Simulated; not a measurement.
Task: Coulomb parameter of the 5d shell of the platinum ion Pt2+ in the model configuration [Xe] 4f14 5d6 6p2, as a second difference U = [E(n + 0.5) + E(n - 0.5) - 2 E(n)] / (0.5)^2 with all orbitals relaxed. "Bare": the charge of the atom changes with n. "Screened": the 6p shell takes up the change at fixed total charge, which measures U(5d,5d) + U(6p,6p) - 2 U(5d,6p). Method: Dirac Kohn-Sham, PBE, spin-unpolarised, spherical densities, finite nucleus; open shells are shared between the two j in proportion to 2j + 1; Fermi nuclear charge, rms radius 5.427 fm; computed with a radial shooting solver on a logarithmic mesh with Libxc functionals. Estimate both.

Result: U(bare) = 12.650 eV, U(screened by 6p) = 2.390 eV.

Cost: 5 timed runs behind this took 0.19 to 0.2 s of wall time each (median 0.19 s), on one thread (processor not recorded).
